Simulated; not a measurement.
Species: CH4BO3, charge 0, multiplicity 2. It need not be the lowest isomer of its formula. 
Geometry from a B3LYP-D3(BJ)/def2-TZVP optimisation:
```
B
O 1 1.3689
H 2 0.9595 1 115.91
O 1 1.3709 2 115.19 3 179.88
C 4 1.3572 1 123.69 2 178.85
O 1 1.3727 2 125.90 3 -0.01
H 6 0.9596 1 116.25 2 -0.01
H 5 1.0771 4 115.07 1 174.91
H 5 1.0790 8 124.25 4 167.07
```
Charge 0, spin multiplicity 2.

Total electronic energies in hartree. Valence correlation only, unless marked. UHF or UKS for open shells. Spin-orbit coupling is left out. Non-relativistic. CBS marks a two-point X^-3 extrapolation of the correlation energy; Hartree-Fock from the larger set. [CCSD(T)-MP2]/basis is that difference in the basis named.

```tsv
level	program	energy (Eh)
BLYP/def2-TZVPD	unnamed code	-291.18389
B3LYP-D3(BJ)/def2-TZVPD	unnamed code + dftd3	[?]
PBE0/def2-SVP	unnamed code	[?]
LC-wPBE/def2-TZVPD	unnamed code	-291.06936
B2PLYP/def2-TZVPD	unnamed code	[?]
RI-MP2/cc-pVTZ	unnamed code	-290.64586
CCSD/cc-pwCVTZ	unnamed code	-290.68486
RI-MP2/CBS(cc-pVTZ,cc-pVQZ)+[CCSD(T)-MP2]/cc-pVTZ	unnamed code	-290.8518
CCSD(T)/CBS(cc-pVTZ,cc-pVQZ)	unnamed code	-290.8445
```

Problem. Some entries are withheld; supply them.

Solution. 
- B3LYP-D3(BJ)/def2-TZVPD, energy (Eh): -291.26399
- PBE0/def2-SVP, energy (Eh): -290.58066
- B2PLYP/def2-TZVPD, energy (Eh): -291.04292
